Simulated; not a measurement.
Geometry optimisation of trans-Cr(phosphinine)2(CO)4 (C₁₄H₁₀CrO₄P₂).

```yaml
crystal:
  periodic: [false, false, false]
  atoms:
    - {symbol: C, position_ang: [-2.189590, -0.426590, 2.906690]}
    - {symbol: C, position_ang: [-2.563520, -0.910590, 4.144200]}
    - {symbol: C, position_ang: [-1.853000, -1.875860, 4.842710]}
    - {symbol: C, position_ang: [-0.688750, -2.449920, 4.354190]}
    - {symbol: C, position_ang: [-0.120800, -2.123880, 3.138260]}
    - {symbol: C, position_ang: [-0.079890, 1.814680, -3.198600]}
    - {symbol: C, position_ang: [0.466580, 2.378010, -4.334220]}
    - {symbol: C, position_ang: [1.777790, 2.178610, -4.740820]}
    - {symbol: C, position_ang: [2.668520, 1.382570, -4.036050]}
    - {symbol: C, position_ang: [2.348970, 0.716110, -2.869440]}
    - {symbol: C, position_ang: [1.613040, -1.103180, 0.152680]}
    - {symbol: C, position_ang: [-1.552080, 0.821460, -0.247860]}
    - {symbol: C, position_ang: [0.830830, 1.288110, 0.840070]}
    - {symbol: C, position_ang: [-0.711860, -1.617390, -0.938410]}
    - {symbol: Cr, position_ang: [0.028850, -0.146000, -0.050520]}
    - {symbol: O, position_ang: [2.596780, -1.687750, 0.285150]}
    - {symbol: O, position_ang: [-2.525040, 1.426760, -0.366670]}
    - {symbol: O, position_ang: [1.355410, 2.154490, 1.387390]}
    - {symbol: O, position_ang: [-1.137720, -2.538980, -1.480090]}
    - {symbol: P, position_ang: [-0.782910, -0.954360, 2.048540]}
    - {symbol: P, position_ang: [0.789910, 0.776690, -2.121590]}
    - {symbol: H, position_ang: [-2.802830, 0.327920, 2.428280]}
    - {symbol: H, position_ang: [-3.463640, -0.513720, 4.596720]}
    - {symbol: H, position_ang: [-2.221820, -2.193010, 5.807040]}
    - {symbol: H, position_ang: [-0.195430, -3.196710, 4.963560]}
    - {symbol: H, position_ang: [0.791920, -2.620790, 2.831070]}
    - {symbol: H, position_ang: [-1.114790, 2.021680, -2.953090]}
    - {symbol: H, position_ang: [-0.163890, 3.015000, -4.941910]}
    - {symbol: H, position_ang: [2.119150, 2.664130, -5.643240]}
    - {symbol: H, position_ang: [3.674520, 1.279570, -4.423010]}
    - {symbol: H, position_ang: [3.105300, 0.112940, -2.381020]}
basis:
  gaussian: {orbitals: def2-SVP}
hamiltonian: {xc: pbe, dispersion: d4}
scf: {lower_state_search: "off"}
output: {orbitals: {seedname: orbitals}}
relax: {f_tol: 0.03, max_steps: 70}
```

```sh
$ dft run in.yaml --threads 2 --pin off --events-out ev --progress --plain --max-ram 22528MiB --backend cuda --devices 0, --max-vram 18GiB
```

It prints (some lines left out):

```
Functional definition: PBE
mean field -69803.49053520 eV, -2565.2309626633 hartree, gradient 7.4e-6 eV, S^2 0.000000; 0 other end points of the search recorded, 0 dependent functions left out
relax step   1: F+E_penalty+E_count = -69804.97614223 eV  Δ(F+E_penalty+E_count) = +0.000e0 eV  max|allowed force component| = 1.400e0 eV/Å  Δτ_max = 0.0000 Å  (30 SCF iters, accepted)
mean field -69803.81627637 eV, -2565.2429334306 hartree, gradient 1.9e-6 eV, S^2 0.000000; 0 other end points of the search recorded, 0 dependent functions left out
relax step   2: F+E_penalty+E_count = -69805.32974815 eV  Δ(F+E_penalty+E_count) = -3.536e-1 eV  max|allowed force component| = 2.743e-1 eV/Å  Δτ_max = 0.1526 Å  (24 SCF iters, accepted)
mean field -69803.82768011 eV, -2565.2433525104 hartree, gradient 2.3e-6 eV, S^2 0.000000; 0 other end points of the search recorded, 0 dependent functions left out
relax step   3: F+E_penalty+E_count = -69805.34761932 eV  Δ(F+E_penalty+E_count) = -1.787e-2 eV  max|allowed force component| = 8.197e-2 eV/Å  Δτ_max = 0.0578 Å  (25 SCF iters, accepted)
mean field -69803.83101111 eV, -2565.2434749224 hartree, gradient 2.0e-6 eV, S^2 0.000000; 0 other end points of the search recorded, 0 dependent functions left out
relax step   4: F+E_penalty+E_count = -69805.34991035 eV  Δ(F+E_penalty+E_count) = -2.291e-3 eV  max|allowed force component| = 8.177e-2 eV/Å  Δτ_max = 0.0339 Å  (24 SCF iters, accepted)
mean field -69803.83422895 eV, -2565.2435931758 hartree, gradient 2.3e-6 eV, S^2 0.000000; 0 other end points of the search recorded, 0 dependent functions left out
relax step   5: F+E_penalty+E_count = -69805.35205239 eV  Δ(F+E_penalty+E_count) = -2.142e-3 eV  max|allowed force component| = 3.258e-2 eV/Å  Δτ_max = 0.0203 Å  (25 SCF iters, accepted)
mean field -69803.83725595 eV, -2565.2437044160 hartree, gradient 2.2e-6 eV, S^2 0.000000; 0 other end points of the search recorded, 0 dependent functions left out
relax step   6: F+E_penalty+E_count = -69805.35406176 eV  Δ(F+E_penalty+E_count) = -2.009e-3 eV  max|allowed force component| = 2.080e-2 eV/Å  Δτ_max = 0.0516 Å  (24 SCF iters, accepted)
mean field -69803.83810614 eV, -2565.2437356598 hartree, gradient 2.2e-6 eV, S^2 0.000000; 0 other end points of the search recorded, 0 dependent functions left out
relax step   7: F+E_penalty+E_count = -69805.35498617 eV  Δ(F+E_penalty+E_count) = -9.244e-4 eV  max|allowed force component| = 2.253e-2 eV/Å  Δτ_max = 0.0488 Å  (24 SCF iters, accepted)
Total energy: -69805.35506578 eV, -2565.2994828983 hartree
Atom 0 at    -2.199908    -0.417349     2.833189 Å, force     0.019025    -0.011746    -0.015359 eV/Å
Atom 1 at    -2.544545    -0.990095     4.063117 Å, force    -0.008048     0.000150    -0.005161 eV/Å
Atom 2 at    -1.770785    -1.960109     4.723993 Å, force     0.008978     0.002643    -0.002371 eV/Å
Atom 3 at    -0.560522    -2.448381     4.200779 Å, force    -0.005050    -0.001457    -0.000104 eV/Å
Atom 4 at    -0.005347    -2.027657     2.986665 Å, force    -0.009455     0.007531    -0.012457 eV/Å
Atom 5 at    -0.100321     1.836107    -3.110578 Å, force     0.012219    -0.020113     0.000208 eV/Å
Atom 6 at     0.482550     2.300691    -4.295650 Å, force    -0.001704    -0.007153     0.000106 eV/Å
Atom 7 at     1.796706     2.002178    -4.696778 Å, force    -0.007226     0.010209     0.006570 eV/Å
Atom 8 at     2.657358     1.196922    -3.930614 Å, force     0.004039    -0.011062    -0.001619 eV/Å
Atom 9 at     2.303133     0.613868    -2.708357 Å, force    -0.022534    -0.003882     0.002209 eV/Å
Atom 10 at     1.574414    -0.989070     0.179999 Å, force    -0.007048     0.005089     0.000655 eV/Å
Atom 11 at    -1.603717     0.941673    -0.211237 Å, force    -0.000292     0.002814     0.000761 eV/Å
Atom 12 at     0.764417     1.441459     0.896418 Å, force     0.002405    -0.007509    -0.004988 eV/Å
Atom 13 at    -0.786194    -1.482209    -0.921094 Å, force     0.008627     0.006925     0.009661 eV/Å
Atom 14 at    -0.012304    -0.019081    -0.012786 Å, force    -0.007060    -0.009849    -0.006137 eV/Å
Atom 15 at     2.562751    -1.597175     0.298316 Å, force     0.005506    -0.000085     0.002043 eV/Å
Atom 16 at    -2.597944     1.538802    -0.336086 Å, force    -0.000309     0.003058     0.000532 eV/Å
Atom 17 at     1.244274     2.339372     1.456572 Å, force    -0.004999    -0.001665    -0.002476 eV/Å
Atom 18 at    -1.260265    -2.384182    -1.479464 Å, force    -0.002748     0.002614    -0.000914 eV/Å
Atom 19 at    -0.754000    -0.838274     1.961415 Å, force    -0.005005     0.002809     0.017917 eV/Å
Atom 20 at     0.737507     0.816522    -1.976987 Å, force     0.016489     0.017164    -0.004050 eV/Å
Atom 21 at    -2.862486     0.335536     2.377931 Å, force     0.001514    -0.000046     0.001442 eV/Å
Atom 22 at    -3.482682    -0.658988     4.540063 Å, force     0.007607    -0.002611    -0.001776 eV/Å
Atom 23 at    -2.125978    -2.352054     5.688811 Å, force     0.001063    -0.000084    -0.002735 eV/Å
Atom 24 at    -0.012500    -3.210142     4.780569 Å, force    -0.001019     0.002625     0.001757 eV/Å
Atom 25 at     0.949048    -2.458662     2.645176 Å, force    -0.001596     0.002658     0.004652 eV/Å
Atom 26 at    -1.138034     2.114184    -2.867850 Å, force     0.003476     0.005896     0.000894 eV/Å
Atom 27 at    -0.129890     2.939614    -4.953976 Å, force     0.002220     0.002723     0.000821 eV/Å
Atom 28 at     2.166449     2.415746    -5.647118 Å, force    -0.004439    -0.002211     0.004777 eV/Å
Atom 29 at     3.674435     1.009585    -4.314957 Å, force    -0.007598     0.003040     0.003836 eV/Å
Atom 30 at     3.034393    -0.008828    -2.169474 Å, force     0.002962     0.001524     0.001307 eV/Å
Dipole moment:     0.003795     0.008035     0.004976 e Å
Checks for a lower state left out: stability, starts, cluster_reference, orbital_swaps, neighbouring_geometries, increment
```

Hardware: 2 threads of AMD EPYC 7R13 on a shared host and a share (18 GiB) of an NVIDIA H100 80GB HBM3. Wall time 23 s, peak host memory 1.1 GiB.

The restricted singlet is unstable towards broken spin symmetry in Hartree–Fock (as tested in another run); at PBE-D4/def2-SVP this wasn't settled. Another isomer (singlet) lies 0.07 eV lower at PBE0-D4/def2-TZVP; other spin states weren't run for this one.
